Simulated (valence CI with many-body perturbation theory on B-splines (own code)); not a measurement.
## E1 transitions of Pa IX

Method: valence CI with perturbative core correlation (CI+MBPT): five valence electrons over a frozen Dirac-Fock core [Xe] 4f14 5d10, radial functions for each j: 7 s, 7 p, 7 d, 7 f, 4 g, 2 h, with the one-electron correlation potential Σ1 (screened to all orders), the two-electron term Σ2, the three-electron term Σ3, Breit, model QED; selected single and double excitations, second order for the rest, scaled by the run's own slope (own B-spline code, finite nucleus).

No measured spectrum was set against this ion. As an estimate, levels hold to about 250 cm⁻¹ or 0.2 % of their energy and the worst to 1 %, as in measured heavy ions of charge 2 to 7; those with d or f electrons hold less well. Among the levels kept, up to 1800 cm⁻¹ of a level comes from second order outside the variational space, and about a tenth of that is noise between levels of different J, which matters for small intervals.

Lines 301 to 350 of 521 in falling wavelength, among levels below 53.334 eV, chosen from the strongest by gf and those to the six lowest levels. Wavelengths and rates use the calculated energies, so an error of 400 cm⁻¹ moves a line at 399.8 Å by 0.16 % and its rate by three times that or more. Electric multipoles are in the length gauge, E1 and E2 with the static RPA response of the core. Weak lines are less certain than strong ones. Lines between different terms over intervals too small for the method are left out, as are lines whose strength nearly cancels. Where a level lies close to another of its J and parity, the split of strength between their lines is uncertain. The highest levels of a list are the least certain.

Levels are named by their leading jj configuration (3d3/2^4 stands for four electrons in 3d with j = 3/2), which in mixed levels can hold well under half, so a name can repeat and another be missing. Letters in brackets count levels of one name in rising energy.

```csv
λ vac (Å),Upper,Lower,A (s⁻¹),S (a.u.) with core polarisation,S without
399.8,(5f5/2 6s^2 6p1/2 6d5/2) J=7/2,(5f5/2 6s^2 6p1/2 6p3/2) J=5/2 [a],9.34e+09,2.36e+00,3.05e+00
399.6,(6s^2 6p1/2 6p3/2 6d5/2) J=5/2 [b],(5f5/2 6s^2 6p1/2^2) J=5/2,1.02e+09,1.93e-01,2.31e-01
398.9,(5f5/2 5f7/2 6s 6p1/2^2) J=3/2,(5f5/2 6s^2 6p1/2 6p3/2) J=3/2 [b],1.61e+09,2.02e-01,2.61e-01
398.2,(5f7/2 6s^2 6p1/2 6d3/2) J=9/2 [b],(5f5/2 6s^2 6p1/2 6p3/2) J=7/2 [a],2.21e+09,6.88e-01,9.08e-01
397.6,(5f7/2 6s^2 6p1/2 6d5/2) J=9/2 [b],(5f7/2 6s^2 6p1/2 6p3/2) J=7/2 [a],6.71e+09,2.08e+00,2.67e+00
397.5,(6s^2 6p3/2^2 6d3/2) J=3/2 [b],(5f5/2 6s^2 6p1/2 6p3/2) J=3/2 [a],7.06e+09,8.75e-01,1.16e+00
397.3,(5f5/2 6s 6p1/2 6p3/2^2) J=9/2 [d],(5f7/2 6s^2 6p1/2 6p3/2) J=9/2 [a],1.10e+09,3.41e-01,4.54e-01
397.3,(5f5/2 6s^2 6p1/2 6d5/2) J=7/2,(5f5/2 6s^2 6p1/2 6p3/2) J=7/2 [a],7.81e+09,1.93e+00,2.52e+00
397.0,(5f7/2 6s^2 6p1/2 6d5/2) J=9/2 [b],(5f5/2 6s^2 6p1/2 6p3/2) J=9/2,5.91e+09,1.82e+00,2.41e+00
396.7,(5f7/2 6s 6p1/2 6p3/2^2) J=7/2 [c],(5f7/2 6s^2 6p1/2 6p3/2) J=7/2 [a],7.23e+09,1.78e+00,2.34e+00
396.6,(5f7/2 6s 6p1/2^2 6p3/2) J=7/2 [b],(5f7/2 6s^2 6p1/2^2) J=7/2,6.56e+09,1.62e+00,2.33e+00
396.4,(5f5/2 5f7/2 6s 6p1/2^2) J=9/2 [b],(5f7/2 6s^2 6p1/2 6p3/2) J=9/2 [a],1.68e+09,5.17e-01,6.65e-01
396.0,(5f5/2 6s^2 6p1/2 6d5/2) J=1/2 [a],(5f5/2 6s^2 6p1/2 6p3/2) J=3/2 [a],1.90e+10,1.16e+00,1.51e+00
395.2,(5f7/2 6s^2 6p1/2 6d5/2) J=11/2,(5f5/2 6s^2 6p1/2 6p3/2) J=9/2,2.44e+09,8.92e-01,1.16e+00
394.8,(6s^2 6p1/2 6p3/2 6d5/2) J=3/2 [c],(5f5/2 6s^2 6p1/2^2) J=5/2,1.10e+09,1.34e-01,1.96e-01
394.6,(5f5/2 6s 6p1/2 6p3/2^2) J=5/2 [c],(5f5/2 6s^2 6p1/2 6p3/2) J=3/2 [a],4.44e+09,8.08e-01,1.13e+00
394.1,(6s^2 6p1/2 6p3/2 6d5/2) J=7/2 [b],(6s^2 6p1/2 6p3/2^2) J=5/2,6.41e+09,1.55e+00,1.85e+00
393.9,(5f5/2 5f7/2 6s 6p1/2^2) J=7/2 [b],(5f7/2 6s^2 6p1/2 6p3/2) J=7/2 [a],4.51e+09,1.09e+00,1.48e+00
393.3,(5f5/2 6s 6p1/2 6p3/2^2) J=9/2 [d],(5f7/2 6s^2 6p1/2 6p3/2) J=7/2 [a],1.65e+09,4.97e-01,6.47e-01
392.6,(5f5/2 6s 6p1/2 6p3/2^2) J=9/2 [d],(5f5/2 6s^2 6p1/2 6p3/2) J=9/2,4.22e+09,1.26e+00,1.73e+00
392.3,(5f5/2 6s^2 6p1/2 6d5/2) J=3/2,(5f5/2 6s^2 6p1/2 6p3/2) J=3/2 [a],2.49e+09,2.97e-01,3.70e-01
392.3,(5f5/2 5f7/2 6s 6p1/2^2) J=9/2 [b],(5f7/2 6s^2 6p1/2 6p3/2) J=7/2 [a],7.33e+08,2.18e-01,2.76e-01
392.3,(5f7/2 6s 6p1/2^2 6p3/2) J=9/2 [b],(5f7/2 6s^2 6p1/2^2) J=7/2,7.81e+09,2.33e+00,3.34e+00
391.7,(5f5/2 5f7/2 6s 6p1/2^2) J=9/2 [b],(5f5/2 6s^2 6p1/2 6p3/2) J=9/2,9.18e+08,2.72e-01,3.78e-01
391.2,(5f5/2 6s^2 6p1/2 6d5/2) J=1/2 [b],(5f5/2 6s^2 6p1/2 6p3/2) J=3/2 [a],9.34e+09,5.52e-01,7.01e-01
391.2,(5f5/2 6s 6p1/2 6p3/2^2) J=9/2 [c],(5f5/2 6s^2 6p1/2 6p3/2) J=7/2 [a],7.49e+09,2.21e+00,2.93e+00
391.1,(6s^2 6p1/2 6p3/2 6d5/2) J=5/2 [a],(6s^2 6p1/2 6p3/2^2) J=5/2,1.45e+09,2.57e-01,3.64e-01
390.8,(6s^2 6p3/2^2 6d5/2) J=5/2,(5f7/2 6s^2 6p1/2 6p3/2) J=7/2 [a],1.98e+09,3.49e-01,4.92e-01
389.1,(5f5/2 6s 6p1/2 6p3/2^2) J=7/2 [c],(5f5/2 6s^2 6p1/2 6p3/2) J=5/2 [a],4.42e+09,1.03e+00,1.39e+00
389.0,(6s^2 6p1/2 6p3/2 6d5/2) J=3/2 [b],(6s^2 6p1/2 6p3/2^2) J=3/2,1.10e+10,1.28e+00,1.75e+00
388.8,(5f7/2 6s 6p1/2^2 6p3/2) J=3/2,(6s^2 6p1/2 6p3/2^2) J=5/2,8.86e+08,1.03e-01,1.49e-01
386.7,(5f5/2 6s 6p1/2 6p3/2^2) J=7/2 [c],(5f5/2 6s^2 6p1/2 6p3/2) J=7/2 [a],1.20e+09,2.74e-01,3.92e-01
386.4,(5f5/2 6s^2 6p1/2 6d5/2) J=3/2,(5f5/2 6s^2 6p1/2 6p3/2) J=5/2 [a],9.68e+09,1.10e+00,1.44e+00
386.3,(5f5/2 6s 6p1/2 6p3/2^2) J=5/2 [c],(5f5/2 6s^2 6p1/2 6p3/2) J=7/2 [a],4.40e+09,7.50e-01,1.04e+00
385.6,(6s^2 6p3/2^2 6d5/2) J=5/2,(5f5/2 6s^2 6p1/2 6p3/2) J=3/2 [a],9.24e+08,1.57e-01,2.12e-01
385.5,(5f7/2 6s 6p1/2 6p3/2^2) J=7/2 [c],(5f5/2 6s^2 6p1/2 6p3/2) J=5/2 [a],9.27e+08,2.10e-01,3.00e-01
385.0,(5f7/2 6s 6p1/2^2 6p3/2) J=5/2 [b],(5f7/2 6s^2 6p1/2^2) J=7/2,1.03e+10,1.74e+00,2.44e+00
384.5,(6s^2 6p1/2 6p3/2 6d5/2) J=5/2 [a],(6s^2 6p1/2 6p3/2^2) J=3/2,2.29e+10,3.85e+00,4.91e+00
384.2,(6s 6p1/2^2 6p3/2^2) J=1/2,(6s^2 6p1/2^2 6p3/2) J=3/2,4.71e+09,2.64e-01,4.07e-01
383.8,(6s 6p1/2 6p3/2^3) J=5/2,(5f5/2 6s^2 6p1/2^2) J=5/2,1.38e+10,2.32e+00,3.21e+00
383.4,(6s^2 6p1/2 6p3/2 6d5/2) J=5/2 [b],(6s^2 6p1/2 6p3/2^2) J=5/2,1.06e+10,1.77e+00,2.41e+00
383.2,(6s^2 6p1/2 6p3/2 6d5/2) J=1/2,(6s^2 6p1/2 6p3/2^2) J=3/2,9.55e+09,5.30e-01,7.50e-01
383.2,(5f7/2 6s 6p1/2 6p3/2^2) J=7/2 [c],(5f5/2 6s^2 6p1/2 6p3/2) J=7/2 [a],1.72e+09,3.82e-01,5.43e-01
383.1,(5f5/2 5f7/2 6s 6p1/2^2) J=3/2,(5f5/2 6s^2 6p1/2 6p3/2) J=5/2 [a],1.42e+09,1.58e-01,2.16e-01
382.7,(6s 6p1/2^2 6p3/2^2) J=3/2,(6s^2 6p1/2^2 6p3/2) J=3/2,1.35e+10,1.50e+00,2.15e+00
382.2,(5f7/2 6s 6p1/2^2 6p3/2) J=3/2,(6s^2 6p1/2 6p3/2^2) J=3/2,5.77e+09,6.36e-01,8.54e-01
380.8,(6s 6p1/2 6p3/2^3) J=1/2,(6s^2 6p1/2 6p3/2^2) J=1/2,3.92e+10,2.14e+00,2.90e+00
380.7,(5f5/2 5f7/2 6s 6p1/2^2) J=7/2 [b],(5f5/2 6s^2 6p1/2 6p3/2) J=7/2 [a],2.36e+09,5.14e-01,7.02e-01
380.2,(5f5/2 6s 6p1/2^2 6p3/2) J=7/2 [b],(6s^2 6p1/2 6p3/2^2) J=5/2,1.36e+10,2.95e+00,3.94e+00
379.8,(6s 6p1/2 6p3/2^3) J=3/2,(6s^2 6p1/2 6p3/2^2) J=1/2,1.19e+10,1.28e+00,1.73e+00
```

Time and hardware: the calculation behind this needed 20 min on one thread of Intel Xeon 6975P-C (Granite Rapids). The host was shared with other jobs, which can slow a run.
